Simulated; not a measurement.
`[F][GeH2][CH2][GaH2]` + `CN[SiH3]` → `C[N]([SiH3])[GaH2]` + `[CH3][GeH2][F]` at 400 K and 1 bar (ligand exchange at a Ga–C bond).

Gas-phase electronic energies from the program, PBE0-D4/def2-TZVP geometries. CCSD(T)/CBS is the MP2 limit (def2-TZVPP, def2-QZVPP) plus CCSD(T) − MP2 in def2-TZVPP, frozen cores. For Ga, Ge outer-core shells are correlated without core-valence functions, which leaves a few kJ/mol of doubt a bond. Scalar relativity is left out up to krypton. One conformer a species, not always the lowest. Close contacts that the SMILES don't draw, and that count in the energies: Ga···F 2.25 Å in `[F][GeH2][CH2][GaH2]`.

```json
{"species": "`[F][GeH2][CH2][GaH2]`", "CCSD(T)/CBS energy (Eh)": "-4141.53764", "H − E (kJ/mol)": "186.9", "S (J/(mol·K))": "385.9"}
{"species": "`CN[SiH3]`", "CCSD(T)/CBS energy (Eh)": "-386.04948", "H − E (kJ/mol)": "233.7", "S (J/(mol·K))": "327.3"}
{"species": "`C[N]([SiH3])[GaH2]`", "CCSD(T)/CBS energy (Eh)": "-2310.60002", "H − E (kJ/mol)": "252.6", "S (J/(mol·K))": "392.3"}
{"species": "`[CH3][GeH2][F]`", "CCSD(T)/CBS energy (Eh)": "-2217.00316", "H − E (kJ/mol)": "167.7", "S (J/(mol·K))": "327.3"}
```

H − E and S are ideal-gas, rigid-rotor, harmonic terms from PBE0-D4/def2-TZVP, for one conformer and one mirror image of each species. 1 Eh = 2625.50 kJ/mol, R = 8.31446 J/(mol·K).

Problem. By hand: ΔE, ΔH, ΔS and ΔG.

Solution. ΔE = (-2310.60002) + (-2217.00316) − (-4141.53764) − (-386.04948) = -0.01606 Eh = -42.2 kJ/mol. Δ(H − E) = 252.6 + 167.7 − 186.9 − 233.7 = -0.3, so ΔH = -42.5 kJ/mol. ΔS = 392.3 + 327.3 − 385.9 − 327.3 = 6.4 J/(mol·K). ΔG = -42.5 − 400 × (6.4)/1000 = -45.1 kJ/mol.

Problem. By hand: the equilibrium constant, and the temperature at which ΔG would vanish if ΔH and ΔS stayed fixed.

Solution. log₁₀ K = −ΔG/(RT ln 10) = 5.9. ΔH and −TΔS have one sign here, so there is no such temperature.

The number of gas molecules stays the same, so ΔS is small and ΔH decides. A doubt of 5 kJ/mol in ΔE shifts log₁₀ K by 0.7 here. Other conformers and mirror images would add mixing entropy, several J/(mol·K) or more a flexible species. These are equilibria of isolated gas molecules and say nothing of rates. Largest T1 diagnostic: 0.014 (customary marks: 0.02 for closed shells, 0.045 for open ones).

ΔS is within the doubt of such terms, so its sign, and with it that verdict, could turn.

Wall times of runs on species here (8 to 12 atoms): PBE0-D4/def2-TZVPP single point (4 runs), 2.1 to 5.5 s each; MP2/def2-QZVPP single point (4 runs), 13 to 39 s each; PBE0-D4/def2-TZVP relaxation (4 runs), 12 to 33 s each; CCSD(T)/def2-TZVPP single point (4 runs), 52 s to 4.4 min each; PBE0-D4/def2-TZVP vibrational analysis (4 runs), 66 s to 2.8 min each. They ran on 2 to 4 threads of Arm Neoverse V1 or Arm Neoverse V2 (where recorded). Some hosts were shared, and the program was a development build.
